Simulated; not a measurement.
# Cl⁻ ··· C5H12

The pair of Cl⁻ (SMILES [Cl-], atom 1) and C5H12 (SMILES CC(C)(C)C, atoms 2–18), both closed shells, in one local arrangement (a lower one may exist), relaxed at PBE0-D4/def2-TZVPD:

Cl1  (-0.654, 1.960, -3.112)
C2  (1.340, 0.080, -0.583)
C3  (0.040, -0.121, 0.193)
C4  (-0.539, 1.246, 0.547)
C5  (0.308, -0.922, 1.463)
C6  (-0.955, -0.864, -0.695)
H7  (1.140, 0.655, -1.493)
H8  (2.075, 0.621, 0.023)
H9  (1.779, -0.885, -0.864)
H10  (-1.481, 1.139, 1.097)
H11  (-0.728, 1.814, -0.370)
H12  (0.156, 1.812, 1.177)
H13  (-0.616, -1.076, 2.033)
H14  (1.021, -0.403, 2.113)
H15  (0.725, -1.908, 1.227)
H16  (-1.906, -1.016, -0.172)
H17  (-0.564, -1.849, -0.979)
H18  (-1.141, -0.283, -1.605)
(Å)

Program: an electronic-structure code. Basis: def2-TZVPPD, with def2-QZVPPD for the basis limit. Cores are frozen in the correlated methods. B3LYP uses VWN-RPA correlation. Extrapolation: Hartree–Fock as exp(−7.88 √X), correlation as X^−2.97. Interaction energies count from these two fragments, frozen as in the pair, with the counterpoise correction; negative means bound.

(1) What is the interaction energy by CCSD(T) at an estimated basis limit (MP2 extrapolated from triple and quadruple zeta, plus CCSD(T) − MP2 in triple zeta)? (To be estimated.)

No T1 diagnostic of these runs exceeds 0.009.

Results:

(1) The calculation gives: -34.8 kJ/mol. Hartree–Fock alone gives -13.7 kJ/mol at the basis limit. It counts from the two fragments frozen as in the pair.

The same quantity by other methods in triple zeta, and each one's difference from that estimate:
```tsv
method	E_int (kJ/mol)	difference
PBE-D4	-39.9	-5.1
revPBE-D4	-42.2	-7.3
BLYP-D4	-38.3	-3.5
r2SCAN-D4	-35.9	-1.1
B97M-V	-36.5	-1.7
PBE0-D4	-37.7	-2.9
B3LYP-D4	-37.0	-2.1
HSE06-D4	-37.6	-2.7
wB97X-V	-33.8	1.0
wB97M-V	-34.8	0.0
B2PLYP	-27.4	7.5
HF	-13.4	21.4
MP2	-33.1	1.8
CCSD	-28.8	6.1
CCSD(T)	-31.9	2.9
```
Differences are method less estimate.

Basis-set superposition shift (counterpoise-corrected less uncorrected): CCSD(T) 5.5; MP2 5.1; HF 0.3; PBE0-D4 0.5; wB97M-V 0.4 kJ/mol.

For scale, one of the runs: CCSD(T)/def2-TZVPPD, 440 basis functions, launched by `dft run in.yaml --threads 2 --pin off --events-out ev --progress --plain --max-ram 22528MiB --backend cuda --devices 0, --max-vram 18GiB`. The run took 21 s on 2 CPU threads of an AMD EPYC 7R13 and a share of one NVIDIA H100 (shared host), with 2.3 GiB of host memory at its peak.
